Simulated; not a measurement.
All-electron atom: Hs in [Rn] 5f14 6d6 7s1.75 7d0.25 (fractional occupations, a model configuration).

Method: Dirac Kohn-Sham, PBE, spin-unpolarised, spherical densities, finite nucleus; open shells fill j = l - 1/2 first; Fermi nuclear charge, rms radius 5.97 fm (estimated from 0.836 A^(1/3) + 0.57 fm); computed with a radial shooting solver on a logarithmic mesh with Libxc functionals.

Energy parts (hartree):
part                        energy
total                  -42861.2711
kinetic                 58844.9438
electron-nucleus      -116535.5912
Hartree                 15482.1214
exchange-correlation     -652.7451

Orbitals (lengths in bohr, moments of r in powers of bohr; <r^-3> diverges for s and p1/2):
orbital  occ.  eigenvalue (hartree)    <1/r>    <r^-3>  small-component weight
1s1/2       2             -6375.043    169.8         -                1.88e-01
2s1/2       2             -1272.367    44.90         -                4.59e-02
2p1/2       2             -1237.499    45.29         -                4.64e-02
2p3/2       4             -912.9319    27.52     64350                3.59e-02
3s1/2       2             -337.1339    15.89         -                1.61e-02
3p1/2       2             -320.2758    15.89         -                1.61e-02
3p3/2       4             -242.4706    11.16     17180                1.30e-02
3d3/2       4             -216.0169    11.06      3105                1.29e-02
3d5/2       6             -202.1156    10.30      2133                1.22e-02
4s1/2       2             -94.05551    6.783         -                6.19e-03
4p1/2       2             -85.91717    6.698         -                6.11e-03
4p3/2       4             -64.08588    5.086      4945                4.91e-03
4d3/2       4             -51.36807    4.917     867.7                4.69e-03
4d5/2       6             -47.70733    4.647     575.7                4.43e-03
4f5/2       6             -30.97883    4.427     154.5                4.08e-03
4f7/2       8             -29.91905    4.326     140.9                3.97e-03
5s1/2       2             -23.30334    3.118         -                2.28e-03
5p1/2       2             -19.75238    3.013         -                2.17e-03
5p3/2       4             -13.70519    2.387      1361                1.69e-03
5d3/2       4              -8.52404    2.177     212.0                1.46e-03
5d5/2       6              -7.65116    2.066     137.5                1.36e-03
5f5/2       6              -1.68040    1.648     25.03                9.11e-04
5f7/2       8              -1.51558    1.603     22.29                8.71e-04
6s1/2       2              -3.84672    1.345         -                6.22e-04
6p1/2       2              -2.65435    1.227         -                5.29e-04
6p3/2       4              -1.53985   0.9541     230.7                3.52e-04
6d3/2       4              -0.27883   0.6562     18.16                1.65e-04
6d5/2       2              -0.20888   0.5989     10.45                1.38e-04
7s1/2    1.75              -0.32886   0.4600         -                8.08e-05
7d3/2    0.25              -0.01012  0.04885  0.006900                3.56e-07

The highest occupied level is 7d3/2 at -0.275 eV. Summed over all electrons, <r^2> = 222.2 bohr^2, which gives a Langevin (diamagnetic) susceptibility term of -176 x 10^-6 cm^3/mol.

Empty levels of this run are not shown, since the potential may be unsettled where no density lies.

Time and hardware: the run behind this needed 0.65 s of wall time on one thread (processor not recorded).
